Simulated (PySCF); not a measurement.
# Structure elucidation problem

Molecular formula: C8H14Si. Simulated spectra:

1H NMR (300 MHz, computed): δ 5.47 (t, 1H), 4.54 (m, 2H), 2.66 (m, 2H), 2.42 (m, 1H), 2.19 (q, 2H), 1.81 (m, 1H), 1.69 (m, 2H), 1.05 (t, 3H).

13C{1H} NMR (computed): δ 187.5 (C), 111.9 (CH), 42.0 (CH2), 39.8 (CH), 36.8 (CH2, 2C), 16.7 (CH3), 16.4 (CH).

PySCF calculation with σ from GIAO-PBE0/pcSseg-1 and GFN2-xTB geometry; fast rotation and ring inversion assumed for equivalent nuclei, non-relativistic, isolated molecule, a single conformation.

Scale: 1H (σ = 31.72 ppm) and 13C (σ = 186.93 ppm) against TMS (reference shieldings calculated alike).

Choose the structure that fits.
A. C#C[C@@H]1C[C@H](C)[C@H]1[SiH2]C
B. CCC1=C[SiH2][C@H]2C[C@@H]1C2
C. C=C[SiH2]C1=C(CC)CC1

## Answers

B. 

- Rings plus π bonds: 3 (2 rings in the answer).
- 7 carbon signals for 8 carbons: some carbons are equivalent by symmetry or fast rotation.
- Carbon types of the structure: 1 × C, 3 × CH, 3 × CH2, 1 × CH3, leaving 2 H on heteroatoms.
- δC 187.5: fully substituted alkene carbon.
- δC 111.9: alkene CH; the olefinic region.
- δC 42.0: allylic sp3 CH2; a saturated carbon with 2 carbon neighbours and no heteroatom attached.
- δH 5.47: hydrogen on an alkene CH; a vinylic proton, deshielded by the sp2 carbon and the C=C anisotropy.
- δH 2.19: hydrogen on an allylic sp3 CH2; allylic position.

The others: C=C[SiH2]C1=C(CC)CC1 would give 8 carbon signals, not 7; C#C[C@@H]1C[C@H](C)[C@H]1[SiH2]C would give 8 carbon signals, not 7.

Shifts are as computed. Against solution values, carbons near 30 ppm lie about +3 ppm off and those near 130 ppm about +5 ppm. Of 1309 compounds with measured shifts, 239 miss one by over three times the rms of a fit or turn the order of signals round; such compounds aren't used in these exercises. Multiplicities follow the n + 1 count of equivalent neighbours, as no J values were calculated; m marks all less simple cases, F and P coupling included.

Cost: 3 timed runs behind this (PBE0/pcSseg-1 NMR shielding; inputs of 23 atoms) needed 38 s to 2.4 min of wall time each, on one thread of various Arm Neoverse and Intel Xeon processors. The hosts were shared with other jobs, which can slow a run.
